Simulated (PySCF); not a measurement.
One of the candidates below gave these computed data.

All candidates are C5H7OP.

* UV, first state: lowest singlet excitation: 4.97 eV (250 nm, f = 0.000) [TDDFT B3LYP/def2-SVPD]
* Polarisability: 83.7 au [B3LYP/def2-SVPD]
* Dipole: 4.24 D [B3LYP/def2-SVPD]
* 13C NMR: chemical shifts (computed TMS as zero) by class: 98.5 (1 C), 82.4 (1 C), 25.2 (1 C), 22.6 (1 C), 14.1 (1 C) ppm [GIAO PBE0/pcSseg-1]
* 1H NMR: chemical shifts (computed TMS as zero) by class: 2.44 (1 H), 1.58 (3 H), 1.55 (1 H), 1.38 (1 H), 1.16 (1 H) ppm [GIAO PBE0/pcSseg-1]
* NMR, other nuclei: isotropic shieldings of nuclei other than C and H, by class: 318 (1 O), 416 (1 P) ppm [GIAO PBE0/pcSseg-1]
* Triplet: lowest triplet excitation (Tamm–Dancoff): 4.53 eV [TDA B3LYP/def2-SVPD]
* Rotational structure: rotational constants A, B, C: 3.971, 1.611, 1.389 GHz [GFN2-xTB]
* UV, strongest line: among the 8 lowest singlet transitions: S2 at 5.40 eV (229 nm, f = 0.104) [TDDFT B3LYP/def2-SVPD]

Electronic properties: PySCF, gas phase, density fitting. Levels stand in brackets. Isolated species at its GFN2-xTB geometry, gas phase. NMR values are class means; diastereotopic atoms form classes of their own.

Question: Which candidate is it?
A. `O=P1(C2CC2)C=C1`
B. `O=C=PC1CCC1`
C. `C#C[P@@]1(=O)C[C@@H]1C`

Answer: C. It is `C#C[P@@]1(=O)C[C@@H]1C`. Numbering: `[CH:1]#[C:2][P@@:3]1(=[O:4])[CH2:5][C@@H:6]1[CH3:7]`. 5 carbons fall into 5 classes; from least to most shielded: terminal alkyne carbon [C1] (98.5 ppm), alkyne carbon [C2] (82.4 ppm), ring sp3 carbon bound to phosphorus [C6] (25.2 ppm), ring sp3 carbon bound to phosphorus [C5] (22.6 ppm), methyl carbon [C7] (14.1 ppm). Hydrogen classes from least to most shielded: 1 H on a terminal alkyne carbon, C1 (2.44 ppm), 3 H on a methyl carbon, C7 (1.58 ppm), 1 H on an sp3 carbon bound to phosphorus, C6 (1.55 ppm), 1 H on an sp3 carbon bound to phosphorus, C5 (1.38 ppm), 1 H on an sp3 carbon bound to phosphorus, C5 (1.16 ppm). The other shieldings belong to: 318 ppm, phosphoryl oxygen [O4]; 416 ppm, phosphoryl phosphorus [P3]. The optimised geometry has point group C1 and is an asymmetric top.

The others, at the same levels:
- `O=C=PC1CCC1` fails: it has 4 carbon classes against 5; its computed 13C shifts are 222.7 (1 C), 37.4 (2 C), 25.9 (1 C), 18.6 (1 C) ppm, 1H shifts are 2.76 (2 H), 2.50 (1 H), 2.08 (2 H), 2.06 (1 H), 2.05 (1 H) ppm and lowest singlet excitation is 2.73 eV (454 nm, f = 0.001) (against 4.97 eV).
- `O=P1(C2CC2)C=C1` fails: it has 3 carbon classes against 5; its computed 13C shifts are 177.0 (2 C), 14.5 (1 C), 4.2 (2 C) ppm, 1H shifts are 9.57 (2 H), 1.17 (2 H), 0.87 (2 H), 0.15 (1 H) ppm and rotational constant A is 4.690 GHz (against 3.971 GHz).

Each candidate is one conformer, not necessarily the lowest. The conformers computed, where there is a choice (atom-mapped SMILES and torsion angles):
- `[O:1]=[C:2]=[P:3][CH:4]1[CH2:5][CH2:6][CH2:7]1`: C2–P3–C4–C5 54°
- `[O:1]=[P:2]1([CH:3]2[CH2:4][CH2:5]2)[CH:6]=[CH:7]1`: O1–P2–C3–C4 -33°

Time and hardware: 6 timed runs behind this (inputs of 14 atoms) took 32 to 55 s of wall time each (median 39 s), on one thread of various Arm Neoverse processors (where recorded). Among them: TDDFT B3LYP/def2-SVPD (2 runs), 32 to 38 s each; PBE0/pcSseg-1 NMR shielding (3 runs), 34 to 55 s each. Each time covers all that its run computed. Some hosts were shared with other jobs, which can slow a run.
